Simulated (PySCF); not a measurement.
**C2H7FGeO3**

The system: C2H7FGeO3, a molecule drawn to mimic a surface site (built as: C site whose three back bonds go to OGeH3, F, OCH3; end group OH); neutral, singlet. The structure, one conformer, was relaxed in the gas phase by PBE0-D3(BJ)/def2-SVP. No frequency run checks that it is a minimum.

SMILES: COC(O)(F)[O][GeH3]

Coordinates in Å:
```
C1     -0.489    0.368    0.520
O2      0.398   -0.062    1.438
Ge3     2.044   -0.610    0.902
F4     -0.255    1.714    0.279
O5     -0.302   -0.308   -0.652
C6     -1.146    0.042   -1.727
O7     -1.770    0.233    0.958
H8      2.616    0.411   -0.088
H9      1.937   -2.019    0.307
H10     2.811   -0.617    2.230
H11    -1.039    1.108   -1.981
H12    -0.835   -0.571   -2.582
H13    -2.198   -0.172   -1.485
H14    -1.776    0.469    1.894
```

Shieldings: GIAO PBE0/pcSseg-1. Shifts are against computed references at the same level: C TMS (σ 184.4 ppm), H TMS (σ 31.27 ppm). Core levels by delta-SCF with SCAN, pcX-2 on the ionised atom and pcseg-1 elsewhere, spin-free X2C; from the vacuum level, for chosen atoms.

Question: Give the shieldings and core levels atom by atom.

Answer: 
```tsv
atoms	bonded to	σ (ppm)	δ (ppm)	core level (eV)
C1	1 F + 3 O	59.7	124.7	1s 297.21
O2	1 C + 1 Ge	232.0	-	1s 538.33
Ge3	1 O + 3 H	1421.6	-	-
F4	1 C	250.5	-	1s 692.18
O5	2 C	239.5	-	1s 539.20
C6	1 O + 3 H	132.4	52.0	-
O7	1 C + 1 H	214.4	-	1s 539.56
H8 H9 H10	1 Ge	26.25	5.02	-
H11 H12 H13	1 C	27.70	3.57	-
H14	1 O	28.55	2.71	-
```

Values are those of this one static structure, with the three H of a rotating XH3 group averaged; atoms that internal rotation interchanges would show their mean in an NMR spectrum.

Question: Which of O2, O5, O7 holds its core electrons tightest, and by how much against the loosest?

Answer: O7 (bonded to 1 C + 1 H), by 1.23 eV over O2 (bonded to 1 C + 1 Ge).

Question: By CAM-B3LYP/def2-SVPD (TDDFT singlets, Tamm-Dancoff triplets, ionisation by delta-SCF), where does absorption start, and what does vertical ionisation take?

Answer: The lowest singlet lies at 7.56 eV (f 0.004), the strongest of the first 6 at 8.25 eV (f 0.035), the lowest triplet at 7.15 eV; vertical ionisation takes 11.05 eV.

Shieldings and excitations lack spin-orbit coupling, which matters at and next to atoms heavier than Zn.

Time and hardware: 3 timed runs behind this (inputs of 14 atoms) took 27 s to 7.1 min of wall time each, on one thread of Arm Neoverse V1. For example: PBE0/pcSseg-1 NMR shielding, 27 s; TDDFT CAM-B3LYP/def2-SVPD, 7.1 min. The times give a sense of scale, and aren't a controlled comparison. The hosts were shared with other jobs.
